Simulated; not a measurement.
Relaxation of MgH(CH3) (start shape: linear). Method: PBE/def2-TZVP, restricted.

Input:
```yaml
crystal:
  periodic: [false, false, false]
  atoms:
    - { symbol: Mg, position_ang: [0.0, 0.0, 1.3866] }
    - { symbol: H, position_ang: [0.0, 0.0, 3.1728] }
    - { symbol: C, position_ang: [0.0, 0.0, -0.867] }
    - { symbol: H, position_ang: [1.0275, 0.0, -1.2308] }
    - { symbol: H, position_ang: [-0.5137, -0.8898, -1.2308] }
    - { symbol: H, position_ang: [-0.5137, 0.8898, -1.2308] }
basis:
  gaussian: { orbitals: def2-TZVP }
hamiltonian:
  xc: pbe
magnetization:
  spin_polarized: false
relax:
  f_tol: 0.004
  max_steps: 150
  escape_saddle: false
```

Output:

```
[...]
integrals: 0.02 GiB planned
644 factors; their error is unknown
mean field: 0.17 GiB planned
mean field evaluation 1: about -6528.9936 eV, gradient 6.9e1 eV
mean field evaluation 2: about -6497.0785 eV, gradient 1.0e2 eV
mean field evaluation 4: about -6540.5895 eV, gradient 9.5e0 eV
mean field evaluation 8: about -6541.0671 eV, gradient 2.4e-1 eV
mean field evaluation 16: about -6541.0672 eV, gradient 4.0e-5 eV
mean field -6541.06719966 eV, -240.3797858930 hartree, gradient 4.0e-5 eV, S^2 0.000000; 0 other end points of the search recorded, 0 dependent functions left out
the calculation of the forces begins
reference -6541.06724997 eV, -240.3797877416 hartree; 11, 11 occupied and 76, 76 virtual orbitals, 644 factors
relax step   1: F+E_penalty+E_count = -6541.06719966 eV  Δ(F+E_penalty+E_count) = +0.000e0 eV  max|allowed force component| = 1.466e0 eV/Å  Δτ_max = 0.0000 Å  (27 SCF iters, accepted)
these checks for a lower state are left out or cut short: starts, cluster_reference, orbital_swaps, neighbouring_geometries, increment
integrals: 0.02 GiB planned
644 factors; their error is unknown
mean field: 0.17 GiB planned
mean field -6541.17738410 eV, -240.3838350966 hartree, gradient 7.2e-6 eV, S^2 0.000000; 0 other end points of the search recorded, 0 dependent functions left out
the calculation of the forces begins
reference -6541.17743472 eV, -240.3838369568 hartree; 11, 11 occupied and 76, 76 virtual orbitals, 644 factors
relax step   2: F+E_penalty+E_count = -6541.17738410 eV  Δ(F+E_penalty+E_count) = -1.102e-1 eV  max|allowed force component| = 4.735e-1 eV/Å  Δτ_max = 0.1613 Å  (27 SCF iters, accepted)
these checks for a lower state are left out or cut short: starts, cluster_reference, orbital_swaps, neighbouring_geometries, increment
integrals: 0.02 GiB planned
644 factors; their error is unknown
mean field: 0.17 GiB planned
mean field evaluation 32: about -6541.1848 eV, gradient 9.4e-6 eV
mean field -6541.18481488 eV, -240.3841081725 hartree, gradient 9.4e-6 eV, S^2 0.000000; 0 other end points of the search recorded, 0 dependent functions left out
the calculation of the forces begins
reference -6541.18486560 eV, -240.3841100364 hartree; 11, 11 occupied and 76, 76 virtual orbitals, 644 factors
relax step   3: F+E_penalty+E_count = -6541.18481488 eV  Δ(F+E_penalty+E_count) = -7.431e-3 eV  max|allowed force component| = 1.473e-1 eV/Å  Δτ_max = 0.0174 Å  (29 SCF iters, accepted)
these checks for a lower state are left out or cut short: starts, cluster_reference, orbital_swaps, neighbouring_geometries, increment
integrals: 0.02 GiB planned
644 factors; their error is unknown
mean field: 0.17 GiB planned
mean field -6541.18553345 eV, -240.3841345794 hartree, gradient 9.7e-6 eV, S^2 0.000000; 0 other end points of the search recorded, 0 dependent functions left out
the calculation of the forces begins
reference -6541.18558421 eV, -240.3841364449 hartree; 11, 11 occupied and 76, 76 virtual orbitals, 644 factors
relax step   4: F+E_penalty+E_count = -6541.18553345 eV  Δ(F+E_penalty+E_count) = -7.186e-4 eV  max|allowed force component| = 4.302e-3 eV/Å  Δτ_max = 0.0060 Å  (28 SCF iters, accepted)
these checks for a lower state are left out or cut short: starts, cluster_reference, orbital_swaps, neighbouring_geometries, increment
integrals: 0.02 GiB planned
644 factors; their error is unknown
mean field: 0.17 GiB planned
mean field -6541.18553462 eV, -240.3841346224 hartree, gradient 8.9e-6 eV, S^2 0.000000; 0 other end points of the search recorded, 0 dependent functions left out
the calculation of the forces begins
reference -6541.18558538 eV, -240.3841364879 hartree; 11, 11 occupied and 76, 76 virtual orbitals, 644 factors
relax step   5: F+E_penalty+E_count = -6541.18553462 eV  Δ(F+E_penalty+E_count) = -1.169e-6 eV  max|allowed force component| = 3.676e-4 eV/Å  Δτ_max = 0.0005 Å  (18 SCF iters, accepted)
integrals: 0.02 GiB planned
644 factors; their error is unknown
mean field: 0.17 GiB planned
mean field evaluation 64: about -6541.1855 eV, gradient 4.1e-5 eV
mean field -6541.18553462 eV, -240.3841346224 hartree, gradient 2.1e-5 eV, S^2 0.000000; 1 other end points of the search recorded, 0 dependent functions left out
the calculation of the forces begins
reference -6541.18558538 eV, -240.3841364879 hartree; 11, 11 occupied and 76, 76 virtual orbitals, 644 factors
Total energy: -6541.18558538 eV, -240.3841364879 hartree
Atom 0 at     0.000010    -0.000000     1.315097 Å, force     0.000004     0.000000     0.000368 eV/Å
Atom 1 at    -0.000008     0.000000     3.035363 Å, force    -0.000003    -0.000000    -0.000226 eV/Å
Atom 2 at     0.000026     0.000000    -0.780723 Å, force     0.000005    -0.000000     0.000102 eV/Å
Atom 3 at     1.023043    -0.000000    -1.189915 Å, force     0.000322     0.000000    -0.000082 eV/Å
Atom 4 at    -0.511485    -0.885960    -1.189911 Å, force    -0.000164    -0.000283    -0.000081 eV/Å
Atom 5 at    -0.511485     0.885960    -1.189911 Å, force    -0.000164     0.000283    -0.000081 eV/Å
Dipole moment:     0.000000     0.000000    -0.103574 e Å
```

Vibrations at the relaxed geometry, end of the output:

```
mean field -6541.18551517 eV, -240.3841339078 hartree, gradient 1.9e-6 eV, S^2 0.000000; 0 other end points of the search recorded, 0 dependent functions left out
the calculation of the forces begins
reference -6541.18556594 eV, -240.3841357734 hartree; 11, 11 occupied and 76, 76 virtual orbitals, 644 factors
Total energy: -6541.18558538 eV, -240.3841364879 hartree
Atom 0 at     0.000010     0.000000     1.315097 Å, force     0.000004    -0.000000     0.000369 eV/Å
Atom 1 at    -0.000008     0.000000     3.035363 Å, force    -0.000003     0.000000    -0.000226 eV/Å
Atom 2 at     0.000026     0.000000    -0.780723 Å, force     0.000005     0.000000     0.000101 eV/Å
Atom 3 at     1.023043     0.000000    -1.189915 Å, force     0.000321    -0.000000    -0.000081 eV/Å
Atom 4 at    -0.511485    -0.885960    -1.189911 Å, force    -0.000164    -0.000284    -0.000081 eV/Å
Atom 5 at    -0.511485     0.885960    -1.189911 Å, force    -0.000164     0.000284    -0.000081 eV/Å
Dipole moment:    -0.000001     0.000000    -0.103574 e Å
Vibrations: 288.03 288.05 526.99 560.13 560.13 1110.37 1399.26 1399.28 1561.98 2951.81 3029.74 3029.75 cm⁻¹, zero-point energy 1.035610 eV
```

Outcome: the intended bonds are there, in a shape that is linear; minimum. Bonds are judged by distance (1.2 times the sum of covalent radii, 1.32 for bridging hydrogen, 1.5 where pieces are held stiffly; atoms across a flat four-ring of two O, N, S or halogen bridges, and doubly bridged s-block atoms, are not joined).
